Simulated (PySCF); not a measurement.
Calculation: PBE-D3(BJ)/def2-TZVP // PBE0-D3(BJ)/def2-SVP (PySCF). Isolated molecules, 0 K electronic values unless said otherwise. One relaxed conformer stands for a flexible species; it need not be the lowest. 

Reference species: [Ga(H)3(S(CH3)2)] (neutral, multiplicity 1).

- LUMO: -0.82 eV
- S1 oscillator strength: 0.005
- HOMO: -6.40 eV

Changed species: [Ga(H)3(NCH)] (adduct with NCH; the reference has adduct with S(CH3)2).

### Question
Predict the effect on the LUMO, S1 oscillator strength and HOMO.

### Answer
the LUMO falls by 1.41 eV, to -2.23 eV; the S1 oscillator strength stays essentially unchanged; the HOMO hardly moves.
